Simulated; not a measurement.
Consider the isomerisation: `C[Se][SiH2]O` → `OC[SiH2][SeH]`.

Computed with an electronic-structure code on PBE0-D4/def2-TZVP structures; ΔE is electronic, products minus reactants. CCSD(T)/CBS is the MP2 limit (def2-TZVPP, def2-QZVPP) plus CCSD(T) − MP2 in def2-TZVPP, frozen cores. Functionals use def2-TZVPP. B3LYP here is the variant with VWN-RPA as its local correlation; programs differ in this. For Se outer-core shells are correlated without core-valence functions, which leaves a few kJ/mol of doubt a bond. Scalar relativity is left out up to krypton. Each species was taken in one conformer, which may not be the lowest.

| level | ΔE (kJ/mol) | difference from CCSD(T)/CBS |
| --- | --- | --- |
| PBE-D4 | 146.2 | -12.7 |
| r2SCAN-D4 | 156.2 | -2.7 |
| PBE0-D4 | 148.9 | -10.0 |
| B3LYP-D4 | 154.2 | -4.7 |
| ωB97X-V | 151.0 | -7.9 |
| ωB97M-V | 153.6 | -5.3 |
| B2PLYP | 159.1 | 0.2 |
| PBE | 145.5 | -13.4 |
| r2SCAN | 156.2 | -2.7 |
| PBE0 | 148.4 | -10.5 |
| B3LYP | 153.0 | -5.9 |
| HF/def2-TZVPP | 158.0 | -0.9 |
| MP2/def2-TZVPP | 167.7 | 8.8 |
| SCS-MP2/def2-TZVPP | 164.2 | 5.3 |
| CCSD/def2-TZVPP | 156.8 | -2.1 |
| CCSD(T)/def2-TZVPP | 157.3 | -1.6 |
| HF/def2-QZVPP | 158.8 | -0.1 |
| MP2/def2-QZVPP | 168.9 | 10.0 |
| SCS-MP2/def2-QZVPP | 165.5 | 6.6 |
| HF/CBS(def2) | 158.9 | 0.0 |
| MP2/CBS(def2) | 169.3 | 10.4 |
| CCSD/CBS(def2) | 158.4 | -0.5 |
| CCSD(T)/CBS | 158.9 | 0 |

Largest T1 diagnostic among the species: 0.010.

CCSD(T)/CBS has its own doubt, a few kJ/mol and more with outer-core shells, so smaller differences from it don't rank the levels.

Wall times of runs on species here (10 atoms): PBE-D4/def2-TZVPP single point (2 runs), 2 to 2.8 s each; B3LYP-D4/def2-TZVPP single point (2 runs), 3.7 to 4.6 s each; MP2/def2-QZVPP single point (2 runs), 17 to 22 s each; PBE0-D4/def2-TZVP vibrational analysis, 4.2 min. They ran on 4 threads of Arm Neoverse V1 or Arm Neoverse V2 (where recorded). Some hosts were shared, so the times are rough. The program was a development build.
